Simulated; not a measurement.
Problem. These are the eigenvalues of the occupied orbitals of an atom or ion with whole-number occupations (eV). Calculated with a radial shooting solver on a logarithmic mesh with Libxc functionals: scalar-relativistic Kohn-Sham, PBE, spin-polarised, spherical densities, finite nucleus; Fermi nuclear charge, rms radius of each element as measured or else 0.836 A^(1/3) + 0.57 fm.

| orbital | eigenvalue |
|---|---|
| 1s | -126254.9 |
| 2s | -27038.44 |
| 2p | -23015.78 |
| 3s | -9649.287 |
| 3p | -8522.671 |
| 3d | -7620.718 |
| 4s | -4795.209 |

Which element is it, and in what charge state? The configuration may be excited. Open shells, if any, are filled with parallel spins first.

Solution. Z = 94, plutonium, charge +64: Pu64+ in [Ar] 3d10 4s2. The list shows which subshells hold electrons but not how many an open one holds; the 1s level, -4639.8 hartree, gives Z - s = 96.3 by -(Z - s)^2/2, which with screening and relativity narrows Z to a few neighbours, and the depths of the outer levels then fix element, charge and occupations together.

Run time: the run behind this took 0.15 s (wall time) on one thread (processor not recorded).
